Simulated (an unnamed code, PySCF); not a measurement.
Energy difference 2 R1 → P1, each structure at its B3LYP-D3(BJ)/def2-TZVP stationary point, reached from a drawn start (curvature not checked).
P1, H4O2 (SMILES O.O) (charge 0, multiplicity 1, Z-matrix in Å and degrees):
```
O
H 1 0.9636
H 1 0.9636 2 105.72
H 1 1.9311 2 109.26 3 -117.25
O 4 0.9707 1 172.57 2 58.52
H 5 0.9616 4 105.41 1 179.09
```
R1: H2O (SMILES O), charge 0, multiplicity 1.

| level | reaction energy (kcal/mol) | minus MP2/CBS(aug-cc-pVTZ, aug-cc-pVQZ) + ΔCCSD(T)/aug-cc-pVTZ |
|---|---|---|
| HF/aug-cc-pVTZ | -3.38 | 1.68 |
| HF/aug-cc-pVQZ | -3.35 | 1.71 |
| BLYP/def2-TZVPPD | -4.13 | 0.94 |
| revPBE/def2-TZVPPD | -3.45 | 1.62 |
| BHLYP-D3(BJ)/def2-TZVPPD | -5.37 | -0.30 |
| M06-2X/def2-TZVPPD | -5.09 | -0.02 |
| CAM-B3LYP/def2-TZVPPD | -5.25 | -0.18 |
| CAM-B3LYP-D4/def2-TZVPPD | -5.58 | -0.51 |
| wB97M-V/def2-TZVPPD | -4.99 | 0.08 |
| B2PLYP-D3(BJ)/def2-TZVPPD | -5.08 | -0.01 |
| MP2/aug-cc-pVQZ | -5.08 | -0.01 |
| SCS-MP2/aug-cc-pVQZ | -4.62 | 0.45 |
| CCSD(T)/aug-cc-pVTZ | -5.21 | -0.14 |
| MP2/CBS(aug-cc-pVTZ, aug-cc-pVQZ) + ΔCCSD(T)/aug-cc-pVTZ | -5.07 | 0.00 |

 The comparison column counts from a level with limits of its own.

P less R. No zero-point or thermal terms. One arrangement of each flexible species, with no search for the lowest. No counterpoise correction.

Frozen-core correlation throughout. CBS: X⁻³ extrapolation of the correlation energy, Hartree–Fock from the larger set.

Codes used: the unnamed code with Gaussian orbitals; PySCF for M06-2X and the D3/D4 terms. Each number belongs to the level named beside it.
